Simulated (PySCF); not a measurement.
# Trend along the sixth-period p block: MN molecules

CCSD(T) with double-zeta basis sets in PySCF, for the lowest determinant that a PBE0 search found; no spin–orbit coupling. De refers to high-spin ground-configuration atoms.

```
 M               basis  reference, frozen orbitals  state (unpaired electrons)  Re (Å)  ωe (cm⁻¹)  De (eV)
Tl            def2-SVP                     ROHF, 5              triplet (π ↑↑)   2.357        371     0.90
Pb  cc-pVDZ-PP/cc-pVDZ                     ROHF, 5               doublet (π ↑)   2.124        533     1.40
At            def2-SVP                     ROHF, 5              triplet (π ↑↑)   2.185        458     0.94
```

The shortest bond is that of PbN (2.124 Å), the longest that of TlN (2.357 Å).

The rows differ in basis set, which adds steps of its own.

The state changes along the series, so neighbouring rows are not always alike in their bonding.

Correlated steps freeze 5 core orbitals. Correlated levels converge slowly with the basis: in double zeta they bind strong bonds too weakly, by up to about 1 eV, and carry superposition errors of some tenths. Spin–orbit coupling is left out, which matters for elements this heavy, above all for dissociation energies. The CCSD T1 diagnostic is raised in PbN, a sign that a single reference may not be enough there. States were picked by a PBE0 search and need not be the measured ground states.
